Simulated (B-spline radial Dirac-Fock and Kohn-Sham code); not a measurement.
## EELS cross sections of the Ts N6 (4f5/2) edge

System: the Ts atom in the configuration [Rn] 5f14 6d10 7s2 7p5 (predicted ground configuration). These are calculated numbers from a radial finite-basis atomic code; the model is the first Born approximation with generalised oscillator strengths from a Dirac-Hartree-Slater potential (longitudinal and transverse terms; continuum final states only, so no white lines or fine structure). The edge is taken at 1282.8 eV (orbital energy of the model).

Partial cross sections σ(β, Δ) in barn, integrated over a window Δ above the edge and up to the collection semi-angle β, for parallel illumination:

```csv
E₀ (kV),β (mrad),Δ = 25 eV,Δ = 50 eV,Δ = 100 eV,Δ = 200 eV,Δ = 300 eV
60,50,25.3,1070,3620,5930,7610
60,100,47.0,1330,4460,7380,9580
80,5,1.37,87.5,292,463,576
80,100,42.1,1150,3860,6400,8310
100,5,1.64,106,355,564,703
100,10,4.62,291,976,1570,1970
100,50,?,?,?,?,?
100,100,38.3,1030,3450,5720,7440
120,50,23.0,860,2900,4780,6170
120,100,35.3,943,3150,5230,6800
200,5,2.71,180,604,968,1220
200,50,21.5,721,2430,4010,5200
200,100,27.9,751,2510,4170,5430
300,100,23.5,653,2190,3630,4720
```

Task: Give the row for 100 kV and 50 mrad.

Result: 23.6 b for 25 eV, 916 b for 50 eV, 3090 b for 100 eV, 5080 b for 200 eV, 6560 b for 300 eV.
